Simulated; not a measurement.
CH₇AlOSi₂, SMILES `[CH2]1[AlH][O][SiH2][SiH2]1`. The species carries charge 0 and has multiplicity 1.

Cartesian coordinates in Å:
```
C 0.907 0.343 -1.132
Al 1.202 1.201 0.599
O -0.089 0.823 1.658
Si -1.279 -0.240 1.217
Si -0.362 -1.019 -0.818
H 1.806 -0.017 -1.638
H 0.457 1.101 -1.788
H 2.365 2.142 1.098
H -1.454 -1.282 2.265
H -2.579 0.476 1.072
H -1.322 -1.217 -1.940
H 0.348 -2.311 -0.592
```

(1) What are the harmonic wavenumbers in cm⁻¹ at PBE0-D4/def2-TZVP (finite differences of forces, unscaled)? (Best estimate.)

(2) Is this a minimum?

(3) Give the ideal-gas thermochemistry at 298.15 K and 1 bar (rigid rotor, harmonic oscillator; point group C1, symmetry number 1).

(4) And at 400, 500, 600, 800 and 1000 K?

## Answers

(1) The program gave: 74, 138, 266, 311, 375, 403, 426, 496, 569, 601, 616, 679, 688, 705, 723, 792, 855, 930, 934, 946, 961, 975, 1370, 1960, 2190, 2191, 2203, 2207, 3039, 3121.

(2) Yes, all 30 modes are real.

(3) Zero-point energy 189.9 kJ/mol; H(298) − E = 212.4 kJ/mol; entropy 355.4 J/(mol·K), of which translation 168.4, rotation 115.8, vibration 71.2; G(298) − E = 106.4 kJ/mol. Modes under 100 cm⁻¹ are hindered rotations or soft bends, so the harmonic entropy is rough.

(4) 
```json
{"T (K)": "400", "H − E (kJ/mol)": "227.1", "S (J/mol/K)": "397.6", "G − E (kJ/mol)": "68.0"}
{"T (K)": "500", "H − E (kJ/mol)": "243.9", "S (J/mol/K)": "435.1", "G − E (kJ/mol)": "26.4"}
{"T (K)": "600", "H − E (kJ/mol)": "262.6", "S (J/mol/K)": "469.1", "G − E (kJ/mol)": "-18.9"}
{"T (K)": "800", "H − E (kJ/mol)": "303.9", "S (J/mol/K)": "528.3", "G − E (kJ/mol)": "-118.8"}
{"T (K)": "1000", "H − E (kJ/mol)": "348.9", "S (J/mol/K)": "578.5", "G − E (kJ/mol)": "-229.6"}
```

Wall times of runs on this molecule (12 atoms): PBE0-D4/def2-TZVP relaxation, 98 s; PBE0-D4/def2-TZVP vibrational analysis, 3.5 min. They ran on 4 threads of Arm Neoverse V1. The hosts were shared, and the program was a development build.
